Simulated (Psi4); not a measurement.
H₄AlO₄ (SMILES [OH][Al-]([OH])([OH])[OH]), charge -1, singlet, geometry from GFN2-xTB (such geometries of metal compounds can be far from the true shape) (a gas-phase anion, which may not be bound at this level).

Here is a job for Psi4.
```
memory 2 GB

molecule mol {
-1 1
Al   -0.000000   -0.000000    0.000000
O     1.593138   -0.424139   -0.584714
H     1.748734   -0.424338   -1.518959
O     0.132413    0.263587    1.724199
H     0.861441    0.772191    2.051100
O    -0.524221    1.408371   -0.895298
H    -1.433353    1.668321   -0.841175
O    -1.201331   -1.247819   -0.244187
H    -1.176823   -2.016174    0.309034
}

set {
  basis def2-svp
  reference rhf
  freeze_core true
}

energy('mp4')
print_variables()
```

**Question.** What does this run give for the total energy, nuclear repulsion energy, MP2 correlation energy, number of basis functions?

**Answer.** 
The total energy is -544.4891 Eh and the nuclear repulsion energy is 242.7801 Eh. The MP2 correlation energy is -0.8236 Eh and the number of basis functions is 94.

A gas-phase anion may not be bound at this level; its values then depend on the basis.
